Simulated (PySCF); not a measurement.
**Do core-level shifts follow atomic charges?**

Compound: 2,2-dimethoxypentane, C7H16O2.
Geometry (PBE0-D3(BJ)/def2-SVP, Å), atoms numbered from 1 in this order:
```
atom  x, y, z in Å
C1     3.187   -0.160    0.359
C2     1.798    0.058   -0.220
C3     0.719   -0.693    0.547
C4    -0.712   -0.408    0.091
C5    -0.931   -0.715   -1.383
O6    -0.930    0.949    0.400
C7    -2.167    1.489    0.024
O8    -1.646   -1.223    0.763
C9    -1.645   -1.169    2.163
H10    3.464   -1.227    0.350
H11    3.243    0.184    1.404
H12    3.953    0.386   -0.212
H13    1.793   -0.250   -1.279
H14    1.547    1.131   -0.208
H15    0.882   -1.782    0.484
H16    0.790   -0.415    1.610
H17   -0.573   -1.729   -1.609
H18   -0.397    0.005   -2.017
H19   -2.003   -0.681   -1.619
H20   -2.226    1.687   -1.062
H21   -2.277    2.446    0.553
H22   -3.004    0.828    0.306
H23   -1.568   -0.133    2.533
H24   -0.827   -1.764    2.608
H25   -2.600   -1.595    2.503
```

Binding energies: delta-SCF UKS SCAN, pcX-2 on the ionised atom, pcseg-1 elsewhere, spin-free X2C in PySCF. Charges: PBE0/pcSseg-1 ground-state density, for the ionised atom.

```csv
atom,environment,C 1s (eV),Mulliken (e),IAO (e),Hirshfeld (e),ESP (e)
C3,chain CH2 carbon,290.22,-0.176,-0.265,-0.082,-0.273
C2,chain CH2 carbon,290.33,-0.277,-0.243,-0.067,+0.241
C5,methyl carbon,290.38,-0.194,-0.430,-0.131,-0.570
C1,methyl carbon,290.43,-0.268,-0.406,-0.114,-0.422
C7,methoxy carbon,291.90,-0.039,-0.202,-0.045,-0.220
C4,sp3 carbon bearing two oxygens,293.03,+0.152,+0.400,+0.152,+0.459
```

Problem. How well does each charge scheme correlate with the binding energies over these sites?

Solution. Mulliken: r = 0.96, slope 6.7 eV per e; Hirshfeld: r = 0.90, slope 10.2 eV per e; IAO: r = 0.88, slope 3.4 eV per e; ESP: r = 0.62, slope 1.8 eV per e. Mulliken charges have the highest r, on only 6 points.

Problem. The point-charge model writes a binding energy as kq + V + constant, with V the potential of the other atoms' charges at the site. What does it give with the ESP charges?

Solution. V = Σ 14.40 eV Å × q/r over all other atoms: +3.99 eV at C3, -3.81 eV at C2, +7.46 eV at C5, +5.33 eV at C1, +2.31 eV at C7, -8.43 eV at C4. Fitting binding energy − V to q gives k = 16.9 eV per e and leaves an rms residual of 1.29 eV, against 0.83 eV for the fit on q alone. The model has no term for differences in relaxation between sites.

One conformer (not necessarily the lowest) at the PBE0-D3(BJ)/def2-SVP geometry, without solvent, vibrations or thermal averaging.

Run times: of two timed runs behind this (inputs of 25 atoms), the shorter took 55 s of wall time and the longer 2.9 min, on one thread (processor not recorded). Among them: PBE0/pcSseg-1 NMR shielding, 55 s.
